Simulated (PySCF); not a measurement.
trans-ethylamine (C₂H₇N), singlet, geometry from GFN2-xTB.

PySCF was given this input:
```python
from pyscf import gto, scf, mp

mol = gto.Mole()
mol.atom = '''
    C     1.21347580   -0.33489211   -0.00053948
    C    -0.01511352    0.57959694   -0.00065065
    N    -1.29044637   -0.11469946    0.00111158
    H     2.12582993    0.25587901   -0.00190763
    H     1.21478843   -0.97056086    0.88382899
    H     1.21344556   -0.97257980   -0.88345425
    H     0.00625613    1.22117055   -0.88594093
    H     0.00760037    1.22319154    0.88313798
    H    -1.36186295   -0.71028181    0.82013011
    H    -1.36310650   -0.71215141   -0.81643455
'''
mol.basis = 'cc-pvdz'
mol.verbose = 4
mol.build()

mf = scf.RHF(mol)
mf.kernel()

pt = mp.MP2(mf, frozen=2)
pt.kernel()
print('E(MP2) = %.10f' % pt.e_tot)
```

Q: Give the SCF-reference dipole moment at the level MP2/cc-pVDZ run with PySCF.

A: 1.29 D

Q: Estimate the nuclear repulsion energy that MP2/cc-pVDZ returns for this input.

A: 83.1070 Eh

Q: Predict the SCF-reference HOMO-LUMO gap from MP2/cc-pVDZ.

A: 15.25 eV

Q: What SCF-reference HOMO energy does MP2/cc-pVDZ give?

A: -10.33 eV

Q: Predict the number of basis functions from MP2/cc-pVDZ.

A: 77

Q: Estimate the total energy that MP2/cc-pVDZ returns for this input.

A: -134.733168 Ha
